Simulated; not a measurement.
Reactions of `[SiH3]C1=C[SiH2]O1`.

Isolated molecules relaxed with PBE0-D4/def2-TZVP; ΔE leaves out vibrations. CCSD(T)/CBS is the MP2 limit (def2-TZVPP, def2-QZVPP) plus CCSD(T) − MP2 in def2-TZVPP, frozen cores. This one scheme is used for every species. DFT in def2-TZVPP. Elements past krypton have def2 core potentials. For Mg, Sn outer-core shells are correlated without core-valence functions, which leaves a few kJ/mol of doubt a bond. Each species was taken in one conformer, which may not be the lowest.

```
                                                                        reaction  ωB97M-V (eV)
  `[SiH3]C1=C[SiH2]O1` + `[NH2][Mg][OH]` → `[NH2][Mg][O][SiH3]` + `C1=C[SiH2]O1`         -1.26
             `[SiH3]C1=C[SiH2]O1` + `CCB(O)O` → `CCB(O)O[SiH3]` + `C1=C[SiH2]O1`         -0.90
               `[SiH3]C1=C[SiH2]O1` + `CB(O)S` → `CB(S)O[SiH3]` + `C1=C[SiH2]O1`         -0.86
`[SiH3]C1=C[SiH2]O1` + `[OH][SnH2][Cl]` → `[SiH3][O][SnH2][Cl]` + `C1=C[SiH2]O1`         -1.05
                                      `[SiH3]C1=C[SiH2]O1` → `O[SiH]1C=C1[SiH3]`         -0.24
                                `[SiH3]C1=C[SiH2]O1` → `C1=C[SiH2]O1` + `[SiH2]`          2.39
   `[SiH3]C1=C[SiH2]O1` + `OB(O)O[SiH3]` → `OB(O[SiH3])O[SiH3]` + `C1=C[SiH2]O1`         -0.79
                             `[SiH3]C1=C[SiH2]O1` + H–F → `FC1=C[SiH2]O1` + SiH₄          0.36
                               `[SiH3]C1=C[SiH2]O1` + H₂ → `C1=C[SiH2]O1` + SiH₄         -0.23
                   `[SiH3]C1=C[SiH2]O1` + `C=CC` → `C=CC[SiH3]` + `C1=C[SiH2]O1`          0.05
```

(1) Give the CCSD(T)/CBS values in the same order. (Best estimate.)

Largest T1 diagnostic: 0.014, for `[SiH2]`.

Answers

(1) The program gave: -1.28, -0.89, -0.87, -1.06, -0.26, 2.46, -0.77, 0.57, -0.19, 0.07 eV.

Wall-clock times of runs on species here (2 to 12 atoms): CCSD(T)/def2-QZVPP single point (4 runs), 0.15 to 12 s each on 2 threads; PBE0-D4/def2-TZVP vibrational analysis (17 runs), 0.15 s to 4.5 min each on 2 to 4 threads. They ran on various Arm Neoverse and Intel Xeon processors (where recorded). Some hosts were shared, so the times are rough. The program was a development build.
